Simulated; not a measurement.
Cost and result for the atomization energy of `C=CB(C)N` (13 atoms, 12 bonds).

Z-matrix (Å, degrees):
```
C
B 1 1.576
H 1 1.095 2 111.1
H 1 1.093 2 113.3 3 121.2
H 1 1.095 2 110.9 3 -117.7
C 2 1.563 1 122.3 3 58.0
N 2 1.399 1 120.0 3 -122.1
C 6 1.332 2 124.0 1 -0.3
H 6 1.092 2 119.1 1 179.7
H 7 1.006 2 123.1 1 -180.0
H 7 1.005 2 123.2 1 0.1
H 8 1.086 6 122.7 2 -180.0
H 8 1.087 6 121.3 2 0.0
```

Charge 0, multiplicity 1. The geometry is a stationary point of PBE0-D4/def2-TZVP. It is one conformer, not always the lowest. Program: an electronic-structure code. All runs use 4 threads of an Arm Neoverse V1 on a shared host. Times are those of one run each, without the atoms' runs, and a repeat can differ threefold. Electronic energies, without spin–orbit coupling; frozen cores. CCSD(T)/CBS adds CCSD(T) − MP2 in def2-TZVPP to the MP2 limit, and its time is that of the two runs behind it. T1 = 0.012.

CCSD(T)/CBS is a level of theory with its own doubt, some kJ/mol a heavy atom from the limit and from the frozen cores, so smaller differences don't rank the functionals.

```csv
level,functions,wall time
LDA (SPW92)/def2-TZVPP,267,1.4 s
revPBE-D4/def2-TZVPP,267,2.2 s
BLYP-D4/def2-TZVPP,267,2.2 s
PBE0-D4/def2-TZVPP,267,2.7 s
BHLYP-D4/def2-TZVPP,267,2.8 s
CAM-B3LYP-D4/def2-TZVPP,267,3.1 s
B2PLYP/def2-TZVPP,267,5.5 s
CCSD(T)/def2-SVP,110,6 s
ωB97X-V/def2-TZVPP,267,7.5 s
B97M-V/def2-TZVPP,267,8.5 s
MP2/def2-QZVPP,525,26 s
CCSD(T)/def2-TZVPP,267,2.8 min
CCSD(T)/CBS(def2),–,3.3 min
```

Task: What atomization energy does each give, and how far from CCSD(T)/CBS? (An estimate is asked.)

Result: Computed: 
```json
{"level": "LDA (SPW92)/def2-TZVPP", "atomization (kcal/mol)": "1430.9", "difference from CCSD(T)/CBS": "173.4", "per bond": "14.5"}
{"level": "revPBE-D4/def2-TZVPP", "atomization (kcal/mol)": "1260.2", "difference from CCSD(T)/CBS": "2.7", "per bond": "0.2"}
{"level": "BLYP-D4/def2-TZVPP", "atomization (kcal/mol)": "1264.1", "difference from CCSD(T)/CBS": "6.6", "per bond": "0.6"}
{"level": "PBE0-D4/def2-TZVPP", "atomization (kcal/mol)": "1269.9", "difference from CCSD(T)/CBS": "12.4", "per bond": "1.0"}
{"level": "BHLYP-D4/def2-TZVPP", "atomization (kcal/mol)": "1235.0", "difference from CCSD(T)/CBS": "-22.5", "per bond": "-1.9"}
{"level": "CAM-B3LYP-D4/def2-TZVPP", "atomization (kcal/mol)": "1270.6", "difference from CCSD(T)/CBS": "13.1", "per bond": "1.1"}
{"level": "B2PLYP/def2-TZVPP", "atomization (kcal/mol)": "1252.7", "difference from CCSD(T)/CBS": "-4.8", "per bond": "-0.4"}
{"level": "CCSD(T)/def2-SVP", "atomization (kcal/mol)": "1204.9", "difference from CCSD(T)/CBS": "-52.6", "per bond": "-4.4"}
{"level": "ωB97X-V/def2-TZVPP", "atomization (kcal/mol)": "1261.3", "difference from CCSD(T)/CBS": "3.8", "per bond": "0.3"}
{"level": "B97M-V/def2-TZVPP", "atomization (kcal/mol)": "1265.1", "difference from CCSD(T)/CBS": "7.6", "per bond": "0.6"}
{"level": "MP2/def2-QZVPP", "atomization (kcal/mol)": "1261.8", "difference from CCSD(T)/CBS": "4.3", "per bond": "0.4"}
{"level": "CCSD(T)/def2-TZVPP", "atomization (kcal/mol)": "1228.7", "difference from CCSD(T)/CBS": "-28.8", "per bond": "-2.4"}
{"level": "CCSD(T)/CBS(def2)", "atomization (kcal/mol)": "1257.5", "difference from CCSD(T)/CBS": "0.0", "per bond": "0.0"}
```

In def2-TZVPP, CCSD(T) changes the Hartree–Fock value by +283.9 kcal/mol (the triples alone add +16.6 kcal/mol) and MP2 changes it by +300.0 kcal/mol; breaking electron pairs costs correlation energy, which Hartree–Fock lacks. At CCSD(T), def2-SVP lies −52.6 kcal/mol from the extrapolated value and def2-TZVPP −28.8 kcal/mol: correlation converges slowly with the basis, and small sets miss more of it in the bonded molecule than in its fragments. From r2SCAN to r2SCAN0 (25 % exact exchange), in def2-TZVPP and without D4, the atomization energy moves by −15.0 kcal/mol: exact exchange takes away binding that semilocal exchange gives to molecules.
